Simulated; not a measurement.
`[CH3][Y]([CH3])[OH]` + H₂O → `[CH3][Y]([OH])[OH]` + CH₄ at 600 K and 1 bar (formal hydrolysis of a Y–C bond).

Program: an electronic-structure code. Geometries: PBE0-D4/def2-TZVP. ΔE: electronic, gas phase. CBS: MP2 limit from def2 TZ/QZ plus the TZ coupled-cluster correction, frozen cores. This one scheme is used for every species. Elements past krypton have def2 core potentials. For Y outer-core shells are correlated without core-valence functions, which leaves a few kJ/mol of doubt a bond. Each species was taken in one conformer, which may not be the lowest.

```json
{"species": "`[CH3][Y]([CH3])[OH]`", "CCSD(T)/CBS energy (Eh)": "-193.78963", "H − E (kJ/mol)": "279.0", "S (J/(mol·K))": "526.2"}
{"species": "H₂O", "CCSD(T)/CBS energy (Eh)": "-76.37941", "H − E (kJ/mol)": "76.8", "S (J/(mol·K))": "212.8"}
{"species": "`[CH3][Y]([OH])[OH]`", "CCSD(T)/CBS energy (Eh)": "-229.78557", "H − E (kJ/mol)": "217.7", "S (J/(mol·K))": "483.8"}
{"species": "CH₄", "CCSD(T)/CBS energy (Eh)": "-40.46206", "H − E (kJ/mol)": "140.4", "S (J/(mol·K))": "215.7"}
```

H − E and S are ideal-gas, rigid-rotor, harmonic terms from PBE0-D4/def2-TZVP, for one conformer and one mirror image of each species. 1 Eh = 2625.50 kJ/mol, R = 8.31446 J/(mol·K).

By hand: ΔE, ΔH, ΔS and ΔG.

ΔE = (-229.78557) + (-40.46206) − (-193.78963) − (-76.37941) = -0.07859 Eh = -206.3 kJ/mol. Δ(H − E) = 217.7 + 140.4 − 279.0 − 76.8 = 2.3, so ΔH = -204.0 kJ/mol. ΔS = 483.8 + 215.7 − 526.2 − 212.8 = -39.5 J/(mol·K). ΔG = -204.0 − 600 × (-39.5)/1000 = -180.3 kJ/mol.

By hand: the equilibrium constant, and the temperature at which ΔG would vanish if ΔH and ΔS stayed fixed.

log₁₀ K = −ΔG/(RT ln 10) = 15.7. ΔG = 0 at ΔH/ΔS = 5165 K, far beyond where these terms or the molecules hold.

ΔH outweighs TΔS. A doubt of 5 kJ/mol in ΔE shifts log₁₀ K by 0.4 here. Other conformers and mirror images would add mixing entropy, several J/(mol·K) or more a flexible species. Modes under 60 cm⁻¹, often nearly free rotors, make the harmonic entropy too high. These are equilibria of isolated gas molecules and say nothing of rates. Largest T1 diagnostic: 0.014 (customary marks: 0.02 for closed shells, 0.045 for open ones).

Wall times of runs on species here (3 to 11 atoms): PBE0-D4/def2-TZVP relaxation (4 runs), 0.8 to 35 s each; PBE0-D4/def2-TZVP vibrational analysis (4 runs), 0.8 s to 1.8 min each. They ran on 2 to 4 threads of Arm Neoverse V1 (where recorded). Some hosts were shared, and the program was a development build.
